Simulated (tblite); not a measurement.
Calculated harmonic vibrations of the isolated species, GFN2-xTB (tblite), most abundant isotopes, no scaling. This tight-binding method is rough: wavenumbers can miss measured ones by several per cent, in bad cases by 10 to 20. Modes of hydrogen on silicon can be 10 to 20 % off. One conformer each. Thermal functions are those of the rigid rotor and harmonic oscillator, without mixing of conformers.

Question: Order these by their ideal-gas entropy at 500 K and 1 bar, highest first (J/(mol K)).
A. `[SiH3]C[C@@H]1C[Si@H](Cl)[SiH2]1`
B. `Cn1ccc2ccccc21`
C. `O=Cc1pccs1`
D. `ClC1[SiH2]C[SiH2]C[SiH2]1`

Answer: A (556.9), D (537.2), B (466.0), C (412.4).

```tsv
SMILES	atoms	mass (u)	symmetry number	modes under 300 cm⁻¹	ZPE (kJ/mol)	S translation (J/(mol K))	S rotation	S vibration	S	Cp
[SiH3]C[C@@H]1C[Si@H](Cl)[SiH2]1	18	165.99	1	7	319.5	183.4	133.8	239.8	556.9	256.0
ClC1[SiH2]C[SiH2]C[SiH2]1	18	165.99	1	7	316.8	183.4	131.6	222.2	537.2	259.6
Cn1ccc2ccccc21	19	131.07	1	5	402.4	180.4	127.8	157.8	466.0	231.2
O=Cc1pccs1	10	129.96	1	3	152.9	180.3	124.9	107.2	412.4	147.9
```

Entropies and Cp are for 500 K and 1 bar.

Timing: two of the runs behind this (GFN2-xTB harmonic vibrations; inputs of 18 atoms) needed 0.96 s of wall time each, on one thread of Arm Neoverse V1. The hosts were shared with other jobs.
